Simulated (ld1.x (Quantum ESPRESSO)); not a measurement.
**molybdenum: ultrasoft pseudisation with LDA (PZ), fully relativistic reference atom.**

- Element: molybdenum (Mo)
- Generator: ld1.x (Quantum ESPRESSO) 7.5
- Type: ultrasoft
- Functional: LDA (PZ)
- Relativity: fully relativistic
- Frozen core: [Kr]
- Valence charge: 6
- Reference configuration: 4d4 5s2 5p0
- Partial waves: 5s (bound): rcut 3.20, rcutus 3.35 bohr; 5s channel at 3.2 Ry: rcut 3.20, rcutus 3.35 bohr; 5p (bound, empty): rcut 2.70, rcutus 3.35 bohr; 5p channel at 1.45 Ry: rcut 2.70, rcutus 3.35 bohr; 4d (bound): rcut 2.10, rcutus 2.75 bohr; 4d channel at 3.6 Ry: rcut 2.10, rcutus 2.75 bohr; 4f channel at -0.15 Ry: rcut 2.05, rcutus 2.85 bohr
- Local potential: all-electron potential smoothed inside 3.25 bohr (lloc = -2)
- Core correction: Bessel-smoothed model core, default radius (core density twice the valence density)
- Augmentation charge: PSQ, radius 2.25 bohr

Open shells are filled in proportion to 2j + 1 (rel_dist='average').

Task: Estimate the cutoffs (Ry, on a coarse ladder) from which the occupation-weighted sum of valence levels, in a spherical-Bessel basis at the reference potential, stays within 10 and 1 mRy of its value at 400 Ry.

Result: 12 Ry and 18 Ry.

Task: Does the potential have ghost states?

Result: No extra level below or beside the all-electron valence levels (s, p1/2, p3/2, d3/2, d5/2, f5/2, f7/2 tested).

Task: Is the overlap operator S = 1 + Σ q|β⟩⟨β| positive definite (Bessel basis up to 400 Ry)?

Result: Yes: its lowest eigenvalue is 0.10 (s channel).

Task: Which valence shell sets the plane-wave cutoff?

Result: 4d: its level needs 15 Ry to come within 1 mRy, against 6 Ry for 5s.

Task: Tests: 4d5 5s1 5p0; 4d5 5s0 5p0; 4d4 5s0 5p0; 4d2 5s0 5p0; 4d4 5s1 5p0; 4d5 5s0.5 5p0; 4d6 5s0 5p0. Which has the largest error in its energy relative to the reference configuration, and how large is it?

Result: 4d2 5s0 5p0, with -949 meV (all-electron minus pseudo) on +89.40 eV.

The run behind this needed 3 s on one thread (processor not recorded).
